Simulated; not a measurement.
Values are calculated unless marked as measured or tabulated.
All-electron atom: Am3+ in [Rn] 5f6 (the NIST ground configuration).

Level of theory: Dirac Kohn-Sham, PBEsol, spin-unpolarised, spherical densities, point nucleus; open shells fill j = l - 1/2 first (a radial shooting solver on a logarithmic mesh with Libxc functionals).

Energy parts (eV):
total: -830280.03
kinetic: 1038515.03
electron-nucleus: -2160957.52
Hartree: 305777.28
exchange-correlation: -13614.82

Orbitals (lengths in bohr, moments of r in powers of bohr; r(max) is where P^2 peaks):
| orbital | occ. | eigenvalue (eV) | <1/r> | <r^4> | r(max) | <r> |
|---|---|---|---|---|---|---|
| 1s1/2 | 2 | -125324.2 | 130.7 | 1.643e-07 | 0.007640 | 0.01299 |
| 2s1/2 | 2 | -23714.18 | 33.24 | 0.00002194 | 0.04616 | 0.05372 |
| 2p1/2 | 2 | -22884.00 | 33.09 | 0.00001244 | 0.03265 | 0.04333 |
| 2p3/2 | 4 | -18387.30 | 23.65 | 0.00002485 | 0.04199 | 0.05398 |
| 3s1/2 | 2 | -6066.654 | 12.03 | 0.0007798 | 0.1305 | 0.1401 |
| 3p1/2 | 2 | -5690.706 | 11.92 | 0.0006582 | 0.1206 | 0.1314 |
| 3p3/2 | 4 | -4645.787 | 9.414 | 0.001088 | 0.1391 | 0.1505 |
| 3d3/2 | 4 | -4060.808 | 9.319 | 0.0006828 | 0.1067 | 0.1295 |
| 3d5/2 | 6 | -3852.867 | 8.833 | 0.0007868 | 0.1115 | 0.1351 |
| 4s1/2 | 2 | -1593.576 | 5.160 | 0.01557 | 0.2901 | 0.3037 |
| 4p1/2 | 2 | -1422.937 | 5.042 | 0.01575 | 0.2858 | 0.3015 |
| 4p3/2 | 4 | -1145.979 | 4.182 | 0.02477 | 0.3213 | 0.3389 |
| 4d3/2 | 4 | -877.4722 | 4.006 | 0.02548 | 0.3085 | 0.3342 |
| 4d5/2 | 6 | -827.1336 | 3.835 | 0.02881 | 0.3185 | 0.3452 |
| 4f5/2 | 6 | -473.6033 | 3.581 | 0.02902 | 0.2687 | 0.3314 |
| 4f7/2 | 8 | -460.1223 | 3.517 | 0.03078 | 0.2731 | 0.3367 |
| 5s1/2 | 2 | -378.9746 | 2.313 | 0.2694 | 0.5974 | 0.6263 |
| 5p1/2 | 2 | -311.1569 | 2.199 | 0.3192 | 0.6128 | 0.6492 |
| 5p3/2 | 4 | -242.8810 | 1.875 | 0.5077 | 0.6854 | 0.7289 |
| 5d3/2 | 4 | -144.1127 | 1.655 | 0.8290 | 0.7344 | 0.8082 |
| 5d5/2 | 6 | -133.9440 | 1.589 | 0.9515 | 0.7578 | 0.8361 |
| 5f5/2 | 6 | -29.6915 | 1.073 | 6.867 | 0.9420 | 1.236 |
| 5f7/2 | 0 | -28.4266 | 1.045 | 7.713 | 0.9607 | 1.269 |
| 6s1/2 | 2 | -77.1700 | 0.9756 | 6.309 | 1.262 | 1.373 |
| 6p1/2 | 2 | -57.1403 | 0.8685 | 9.877 | 1.371 | 1.522 |
| 6p3/2 | 4 | -45.7566 | 0.7374 | 17.12 | 1.566 | 1.747 |

The highest occupied level is 5f5/2 at -29.691 eV. The density falls to 0.001 e/bohr^3 at r = 3.49 bohr. For comparison, the ionisation energy in NIST's Atomic Spectra Database is 36.8 eV (semi-empirical). In exact Kohn-Sham theory the highest level is minus the ionisation energy, but local and semilocal functionals leave it too shallow, through self-interaction and a potential that decays too fast; potentials with the right tail come closer.

Beside tabulated values, note that spin-unpolarised runs miss the spin-polarisation part of the exchange energy of open shells.

The calculation behind this took 0.26 s of wall time on one thread (processor not recorded).
